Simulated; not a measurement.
Reactions of `C[CH]([SiH3])[AlH][F]`.

Isolated molecules relaxed with PBE0-D4/def2-TZVP; ΔE leaves out vibrations. CCSD(T)/CBS adds triple-zeta CCSD(T) − MP2 to the extrapolated MP2 energy (def2 sets, frozen cores). This one scheme is used for every species, atoms too. For atomizations the MP2-based limit and the directly extrapolated one differ by several kJ/mol either way, and by 10 to 25 for some Ge, Se and Sn compounds, so smaller differences from it don't rank the levels. No spin–orbit coupling; open shells (•) take unrestricted orbitals. Spin–orbit coupling would lower the free atoms: a little for Al, C, F, Si. Bonds to Br, Sc are less sure, by a few kJ/mol each and by 10 to 20 or more in all where they break to atoms, as the def2 sets lack core-valence functions. Scalar relativity is left out up to krypton. Each species was taken in one conformer, which may not be the lowest.

(1) Order these by ΔE at CCSD(T)/CBS, lowest first. (Estimate.)
A. `C[CH]([SiH3])[AlH][F]` + HBr → `CC([SiH3])Br` + `[F][AlH2]`
B. `C[CH]([SiH3])[AlH][F]` + NH₃ → `C[CH]([SiH3])[AlH][NH2]` + H–F
C. `C[CH]([SiH3])[AlH][F]` + H–F → `[F][AlH][CH](F)[SiH3]` + CH₄
D. `C[CH]([SiH3])[AlH][F]` + `[NH2][Sc]([OH])[OH]` → `C[O][Sc]([NH2])[OH]` + `[F][AlH][CH2][SiH3]`
E. `C[CH]([SiH3])[AlH][F]` + `CCO` → `CC[O][AlH][F]` + `CC[SiH3]`
F. `C[CH]([SiH3])[AlH][F]` → Al• + 2 C• + F• + 8 H• + Si•
G. `C[CH]([SiH3])[AlH][F]` + `BC=C` → `B[C](=C)[AlH][F]` + `CC[SiH3]`
H. `C[CH]([SiH3])[AlH][F]` + `O[Si](O)(O)O` → `O[Si](O)(O)[O][AlH][F]` + `CC[SiH3]`

Largest T1 diagnostic: 0.018, for Al•.

Answers

(1) H (-158.3 kJ/mol), E (-134.2 kJ/mol), G (-1.8 kJ/mol), D (+29.2 kJ/mol), A (+50.5 kJ/mol), C (+74.0 kJ/mol), B (+91.8 kJ/mol), F (+4586.0 kJ/mol).

Wall times of runs on species here (2 to 15 atoms): PBE0-D4/def2-TZVP relaxation (19 runs), 0.76 to 70 s each on 2 to 4 threads, plus one NVIDIA H100 GPU for 2 of the runs; PBE0-D4/def2-TZVP vibrational analysis (17 runs), 1.2 s to 4.1 min each on 2 to 4 threads, plus one NVIDIA H100 GPU for 2 of the runs. They ran on various AMD EPYC, Arm Neoverse and Intel Xeon processors (where recorded). Some hosts and some GPUs were shared, and the program was a development build.
